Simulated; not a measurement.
Calculated with an electronic-structure code (gas phase, PBE0-D4/def2-TZVP geometries, no zero-point term in ΔE). CCSD(T)/CBS adds triple-zeta CCSD(T) − MP2 to the extrapolated MP2 energy (def2 sets, frozen cores). Functionals use def2-TZVPP. For Se, Ti outer-core shells are correlated without core-valence functions, which leaves a few kJ/mol of doubt a bond. Scalar relativity is left out up to krypton. Each species was taken in one conformer, which may not be the lowest.

`[OH][Ti]([F])([F])[SeH]` + `C[SeH]` → `C[Se][Ti]([OH])([F])[F]` + H₂Se  (ligand exchange at a Ti–Se bond)

| level | ΔE (kJ/mol) |
| --- | --- |
| PBE | 0.1 |
| MP2/def2-QZVPP | -3.5 |

(1) What does CCSD(T)/CBS give? (Best estimate.)

Largest T1 diagnostic among the species: 0.023, so the coupled-cluster value is less sure than usual.

## Answers

(1) The program gave: -3.2 kJ/mol. The listed levels differ from it by 3.3, -0.3 kJ/mol.

In def2-TZVPP, CCSD(T) changes the Hartree–Fock value by −9.6 kJ/mol (the triples alone add −2.3 kJ/mol) and MP2 changes it by −10.6 kJ/mol. The D4 term adds −4.2 kJ/mol with B3LYP and −2.5 kJ/mol with PBE0; it sums over pairs of atoms, weighted by their polarisabilities, and B3LYP, whose exchange is more repulsive, gets the larger term.

B3LYP here is the variant with VWN-RPA as its local correlation; programs differ in this.

CCSD(T)/CBS has its own doubt, a few kJ/mol and more with outer-core shells, so smaller differences from it don't rank the levels.

Wall-clock times of runs on species here (3 to 10 atoms): PBE0-D4/def2-TZVPP single point (4 runs), 0.56 to 6 s each on 2 threads, plus one NVIDIA H100 GPU for one of the runs; PBE0-D4/def2-TZVP relaxation (4 runs), 3.7 to 65 s each on 2 threads, plus one NVIDIA H100 GPU for 2 of the runs. The processor was AMD EPYC 7R13 (where recorded). Some hosts and some GPUs were shared with other jobs. The program was a development build.
